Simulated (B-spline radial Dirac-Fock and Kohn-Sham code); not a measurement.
# Am: input and output of one calculation

ΔSCF core binding energies without Breit or QED terms, calculated with a B-spline atomic structure program. Keys: rel is the Hamiltonian (dirac, or spin-free x2c and nr, where L3 and M5 stand for the whole 2p and 3d shells), method is hf or an exchange,correlation pair (spin-unpolarised, also for the hole states), nuc the nuclear model, radius_factor scales its radius, rmax is the box in bohr, h the logarithmic mesh step, order the B-spline order, points the quadrature points per cell, c_factor scales the speed of light, and damp, ndamp, maxit and tol steer the iteration. The run stops when the commutator error falls below 10·tol·max(1, Z/10), or the numerical noise floor, and the energy has settled to about 1e-8 Ha; the virial ratio is −V/T.

Input (task.json):

```json
{"items": [{"Z": 95, "q": 0, "cfg": [[1, 0, 2], [2, 0, 2], [2, 1, 6], [3, 0, 2], [3, 1, 6], [3, 2, 10], [4, 0, 2], [4, 1, 6], [4, 2, 10], [4, 3, 14], [5, 0, 2], [5, 1, 6], [5, 2, 10], [5, 3, 7], [6, 0, 2], [6, 1, 6], [7, 0, 2]], "A": 243, "rrms": 5.9048, "do": "settings", "holes": ["K", "L3", "M5"],
  "settings": [{"rel": "dirac", "method": "hf", "nuc": "fermi", "radius_factor": 1.0, "rmax": 45.0, "h": 0.3, "order": 8, "points": 10, "c_factor": 1.0, "maxit": 60, "damp": 0.8, "ndamp": 3, "tol": 1e-08}]}]}
```

Command: `python xray2_run.py task.json out`

Ground-state iterations:

```
iter   energy (Ha)        error
   1   -30464.49956000  4.17e+00
   2   -30474.15825493  6.05e-01
   3   -30477.51844143  4.46e-01
   4   -30479.40734612  3.09e-01
   5   -30462.63227102  5.62e-01
   6   -30481.23632497  1.19e-01
   7   -30481.55043940  5.97e-02
   8   -30481.67534391  1.53e-02
   9   -30481.68339265  4.36e-03
  10   -30481.68442981  9.50e-04
  11   -30481.68451211  1.47e-04
  12   -30481.68451403  3.83e-05
  13   -30481.68451412  5.25e-06
  14   -30481.68451412  1.74e-06
  15   -30481.68451413  1.79e-07
```

The ground state converged in 15 iterations, with total energy -30481.68451 Ha, virial ratio 1.80389 and highest orbital energy -5.20 eV. ΔSCF binding energies: K (1s) 125797.4 eV, L3 (2p3/2) 18577.8 eV, M5 (3d5/2) 3903.9 eV.
